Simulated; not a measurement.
Species: Mo25+. Configuration: [He] 2s2 2p5 3s2 3p5 4p1 (not the ground configuration). All-electron calculation, Dirac Kohn-Sham, SOGGA, spin-unpolarised, spherical densities, point nucleus; open shells fill j = l - 1/2 first. Program: a radial shooting solver on a logarithmic mesh with Libxc functionals.

Unscreened Slater integrals over Kohn-Sham orbitals (cm^-1). Large and small components are both included. Empty in this configuration: 4p3/2.

F0(4p1/2,4p1/2): 270480
F0(4p1/2,3p3/2): 333650
G2(4p1/2,3p3/2): 34989
F0(4p1/2,3p1/2): 335030
G0(4p1/2,3p1/2): 29450
F0(4p1/2,3s1/2): 331500
G1(4p1/2,3s1/2): 29238
F0(4p1/2,4p3/2): 268630
G2(4p1/2,4p3/2): 139010
F0(3p3/2,3p3/2): 534940
F2(3p3/2,3p3/2): 269390
F0(3p3/2,3p1/2): 540070
G2(3p3/2,3p1/2): 270680
F0(3p3/2,3s1/2): 527830
G1(3p3/2,3s1/2): 342860
F0(3p3/2,4p3/2): 330060
F2(3p3/2,4p3/2): 107390
G0(3p3/2,4p3/2): 28872
G2(3p3/2,4p3/2): 34865
F0(3p1/2,3p1/2): 545430
F0(3p1/2,3s1/2): 532620
G1(3p1/2,3s1/2): 342050
F0(3p1/2,4p3/2): 331420
G2(3p1/2,4p3/2): 35007
F0(3s1/2,3s1/2): 522220
F0(3s1/2,4p3/2): 327970
G1(3s1/2,4p3/2): 29531
F0(4p3/2,4p3/2): 266830
F2(4p3/2,4p3/2): 138410

Run time: the calculation behind this took 0.11 s of wall time on one thread of Arm Neoverse N1. The host was shared with other jobs, which can slow a run.
